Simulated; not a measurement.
Species: V V. Configuration: [Ne] 3s1.75 3p6 3d1.25 (fractional occupations, a model configuration). Calculated with a radial shooting solver on a logarithmic mesh with Libxc functionals: Dirac Kohn-Sham, PBE, spin-unpolarised, spherical densities, finite nucleus; open shells fill j = l - 1/2 first; Fermi nuclear charge, rms radius 3.6002 fm.

Unscreened Slater integrals over Kohn-Sham orbitals (eV). Large and small components are both included. Empty in this configuration: 3d5/2.

\begin{tabular}{lr}
integral & value \\ \hline
F0(3d3/2,3d3/2) & 23.063 \\
F2(3d3/2,3d3/2) & 11.091 \\
F0(3d3/2,3p3/2) & 24.050 \\
F2(3d3/2,3p3/2) & 11.693 \\
G1(3d3/2,3p3/2) & 14.434 \\
G3(3d3/2,3p3/2) & 8.8727 \\
F0(3d3/2,3p1/2) & 24.132 \\
G1(3d3/2,3p1/2) & 14.504 \\
F0(3d3/2,3s1/2) & 24.614 \\
G2(3d3/2,3s1/2) & 11.139 \\
F0(3d3/2,3d5/2) & 23.041 \\
F2(3d3/2,3d5/2) & 11.082 \\
G2(3d3/2,3d5/2) & 11.076 \\
G4(3d3/2,3d5/2) & 6.9804 \\
F0(3p3/2,3p3/2) & 25.302 \\
F2(3p3/2,3p3/2) & 12.784 \\
F0(3p3/2,3p1/2) & 25.393 \\
G2(3p3/2,3p1/2) & 12.821 \\
F0(3p3/2,3s1/2) & 25.906 \\
G1(3p3/2,3s1/2) & 17.264 \\
F0(3p3/2,3d5/2) & 24.025 \\
F2(3p3/2,3d5/2) & 11.684 \\
G1(3p3/2,3d5/2) & 14.428 \\
G3(3p3/2,3d5/2) & 8.8690 \\
F0(3p1/2,3p1/2) & 25.485 \\
F0(3p1/2,3s1/2) & 26.003 \\
G1(3p1/2,3s1/2) & 17.321 \\
F0(3p1/2,3d5/2) & 24.107 \\
G3(3p1/2,3d5/2) & 8.8986 \\
F0(3s1/2,3s1/2) & 26.570 \\
F0(3s1/2,3d5/2) & 24.588 \\
G2(3s1/2,3d5/2) & 11.130 \\
F0(3d5/2,3d5/2) & 23.018 \\
F2(3d5/2,3d5/2) & 11.073 \\
F4(3d5/2,3d5/2) & 6.9791 \\
\end{tabular}

The calculation behind this took 0.12 s (wall time) on one thread (processor not recorded).
